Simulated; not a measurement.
`O=CB[SiH3]` + `O[SiH2]F` → `F[SiH2]O[SiH3]` + `BC=O`  (cleavage of the Si–B bond)

Gas-phase electronic energies from the program, PBE0-D4/def2-TZVP geometries. CCSD(T)/CBS adds triple-zeta CCSD(T) − MP2 to the extrapolated MP2 energy (def2 sets, frozen cores). Functionals use def2-TZVPP. HSE06 is defined as in plane-wave codes. Each species was taken in one conformer, which may not be the lowest.

Problem. Is it downhill or uphill in electronic energy at CCSD(T)/CBS, and by how much? (Best estimate.)

Solution. Computed: Downhill: ΔE = -112.8 kJ/mol.

Problem. What do these levels give: HSE06-D4, revPBE, HSE06, LC-ωPBE, SCS-MP2/def2-TZVPP, HF/def2-QZVPP? (An estimate is asked.)

Solution. The calculation gave: HSE06-D4 -95.8, revPBE -84.9, HSE06 -95.5, LC-ωPBE -104.6, SCS-MP2/def2-TZVPP -124.9, HF/def2-QZVPP -145.2 kJ/mol.

Problem. What do rigid-rotor, harmonic-oscillator terms from PBE0-D4/def2-TZVP frequencies (298.15 K, 1 bar) make of the CCSD(T)/CBS value? (An estimate is asked.)

Solution. The program gave: ΔZPE = -1.4 kJ/mol, ΔH = -114.0 kJ/mol, ΔS = 13 J/(mol·K), ΔG = -118.0 kJ/mol. Modes under 50 cm⁻¹ make the entropy rough.

Largest T1 diagnostic among the species: 0.021, so the coupled-cluster value is less sure than usual.

Leaving LDA and LC-ωPBE aside and taking each functional with its dispersion term where it has one, the values, not all of them listed here, spread over 41.2 kJ/mol, from BHLYP-D4 to PBE-D4. From r2SCAN to r2SCAN0 (25 % exact exchange), in def2-TZVPP and without D4, ΔE moves by −6.0 kJ/mol.

Wall-clock times of runs on species here (6 to 9 atoms): LC-wPBE/def2-TZVPP single point (2 runs), 1.2 to 2.9 s each; BHLYP-D4/def2-TZVPP single point (4 runs), 1.2 to 4.5 s each; MP2/def2-QZVPP single point (4 runs), 5.5 to 23 s each; PBE0-D4/def2-TZVP vibrational analysis (4 runs), 29 s to 2.1 min each. They ran on 2 threads of Arm Neoverse V1 (where recorded). Some hosts were shared, and the program was a development build.
